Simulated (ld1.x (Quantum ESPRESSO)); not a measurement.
# As (Z = 33) ultrasoft: all-electron and pseudo phase curves

arsenic, ultrasoft, made with ld1.x (Quantum ESPRESSO) 7.5 (PBE, fully relativistic). Core [Ar] 3d10, reference 4s2 4p3. Waves: 4s (bound): rcut 1.20, rcutus 1.55 bohr; 4s channel at -0.4 Ry: rcut 1.20, rcutus 1.55 bohr; 4p (bound): rcut 1.70, rcutus 1.90 bohr; 4p channel at 3.5 Ry: rcut 1.70, rcutus 1.90 bohr. Local part: all-electron potential smoothed inside 1.20 bohr (lloc = -2). Core correction: Bessel-smoothed model core inside 1.15 bohr. Augmentation charge: PSQ, inside the norm-conserving radii.

Open shells are filled in proportion to 2j + 1 (rel_dist='average').

The phase is arctan(r·u′/u) with u = r·R(r), unwrapped; energies in Ry, scanned from -3 to 5 Ry. A pole is an energy at which the radial function vanishes at the test radius. The pseudo phase is shifted by a multiple of π to meet the all-electron one at the reference energy, and phase errors are pseudo minus all-electron; the curves can meet again beyond the range given. Levels narrower than the energy grid can be missing from the lists of poles.

Problem. For each channel, where are the poles, and over which energies does the pseudopotential scatter like the atom?

Solution.

```csv
channel,radius (bohr),reference energy (Ry),"poles, all-electron","poles, pseudo",unbroken range about the reference energy with phases within 0.05 rad,phase error 1 Ry above the reference energy (rad)
s,2.06,-1.07,1.17,1.17,below 4.3,-0.000
p1/2,2.06,-0.40,2.62,2.62,the whole range,-0.000
p3/2,2.06,-0.38,2.75,2.75,the whole range,-0.000
```

Phases in the p3/2 channel:

| E (Ry) | all-electron | pseudo |
| --- | --- | --- |
| -3.00 | 1.219 | 1.219 |
| -2.76 | 1.196 | 1.196 |
| -2.52 | 1.169 | 1.169 |
| -2.28 | 1.136 | 1.136 |
| -2.04 | 1.095 | 1.095 |
| -1.80 | 1.043 | 1.043 |
| -1.56 | 0.975 | 0.974 |
| -1.32 | 0.881 | 0.881 |
| -1.08 | 0.749 | 0.749 |
| -0.84 | 0.556 | 0.556 |
| -0.60 | 0.274 | 0.274 |
| -0.36 | -0.097 | -0.097 |
| -0.12 | -0.483 | -0.483 |
| 0.12 | -0.791 | -0.791 |
| 0.36 | -1.006 | -1.006 |
| 0.60 | -1.152 | -1.152 |
| 0.84 | -1.255 | -1.255 |
| 1.08 | -1.330 | -1.331 |
| 1.32 | -1.388 | -1.388 |
| 1.56 | -1.433 | -1.433 |
| 1.80 | -1.470 | -1.470 |
| 2.04 | -1.501 | -1.501 |
| 2.28 | -1.528 | -1.528 |
| 2.52 | -1.551 | -1.551 |
| 2.76 | -1.572 | -1.572 |
| 3.00 | -1.591 | -1.591 |
| 3.24 | -1.609 | -1.609 |
| 3.48 | -1.626 | -1.626 |
| 3.72 | -1.642 | -1.642 |
| 3.96 | -1.658 | -1.659 |
| 4.20 | -1.675 | -1.675 |
| 4.44 | -1.691 | -1.691 |
| 4.68 | -1.708 | -1.708 |
| 4.92 | -1.725 | -1.726 |

Timing: the run behind this took 1 s of wall time on one thread (processor not recorded).
